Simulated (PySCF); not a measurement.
Isomers of C6H8ClFO2.

All values: PBE0/pcSseg-1 (PySCF) at GFN2-xTB geometries, gas phase, one conformer each.

(1) Rank by HOMO–LUMO gap, lowest first.
A. `[CH2:1]=[CH:2][C@@:3]([F:4])([CH2:5][O:6][CH3:7])[C:8](=[O:9])[Cl:10]` with C1–C2–C3–F4 -2°, C2–C3–C5–O6 168°, C3–C5–O6–C7 179°, C2–C3–C8–O9 -58°
B. `[CH3:1][O:2][C@:3]1([C:4](=[O:5])[Cl:6])[CH2:7][C@H:8]([F:9])[CH2:10]1` with C1–O2–C3–C4 67°, O2–C3–C4–O5 -146°, O2–C3–C7–C8 -127°, C3–C7–C8–F9 129°, C7–C8–C10–C3 -12°, O2–C3–C10–C8 132°
C. `[CH3:1][O:2][C@@:3]1([CH3:4])[CH2:5][C@@:6]1([F:7])[C:8](=[O:9])[Cl:10]` with C1–O2–C3–C4 62°, C5–C6–C8–O9 21°

## Answers

(1) C (6.45 eV), B (6.58 eV), A (6.73 eV).

All values together:

```csv
SMILES,μ (D),HOMO (eV),LUMO (eV),lowest IAO charge (e),highest IAO charge (e),lowest Hirshfeld charge (e),highest Hirshfeld charge (e)
CO[C@]1(C(=O)Cl)C[C@H](F)C1,1.59,-7.98,-1.41,-0.372 (O),+0.329 (C),-0.192 (O),+0.175 (C)
CO[C@@]1(C)C[C@@]1(F)C(=O)Cl,3.28,-7.69,-1.24,-0.442 (C),+0.334 (C),-0.198 (O),+0.160 (C)
C=C[C@@](F)(COC)C(=O)Cl,3.50,-7.97,-1.23,-0.387 (O),+0.345 (C),-0.199 (O),+0.167 (C)
CO[C@@]1(C(=O)Cl)C[C@@]1(C)F,2.27,-7.97,-1.35,-0.447 (C),+0.335 (C),-0.196 (O),+0.169 (C)
```

Conformers: `[CH3:1][O:2][C@:3]1([C:4](=[O:5])[Cl:6])[CH2:7][C@H:8]([F:9])[CH2:10]1` with C1–O2–C3–C4 67°, O2–C3–C4–O5 -146°, O2–C3–C7–C8 -127°, C3–C7–C8–F9 129°, C7–C8–C10–C3 -12°, O2–C3–C10–C8 132°; `[CH3:1][O:2][C@@:3]1([CH3:4])[CH2:5][C@@:6]1([F:7])[C:8](=[O:9])[Cl:10]` with C1–O2–C3–C4 62°, C5–C6–C8–O9 21°; `[CH2:1]=[CH:2][C@@:3]([F:4])([CH2:5][O:6][CH3:7])[C:8](=[O:9])[Cl:10]` with C1–C2–C3–F4 -2°, C2–C3–C5–O6 168°, C3–C5–O6–C7 179°, C2–C3–C8–O9 -58°; `[CH3:1][O:2][C@@:3]1([C:4](=[O:5])[Cl:6])[CH2:7][C@@:8]1([CH3:9])[F:10]` with C1–O2–C3–C4 -81°, O2–C3–C4–O5 170°.

Cost: 4 timed runs behind this (PBE0/pcSseg-1 NMR shielding; inputs of 18 atoms) took 41 s to 3.4 min of wall time each, on one thread of Arm Neoverse V1 (where recorded). Some hosts were shared, so the times are rough.
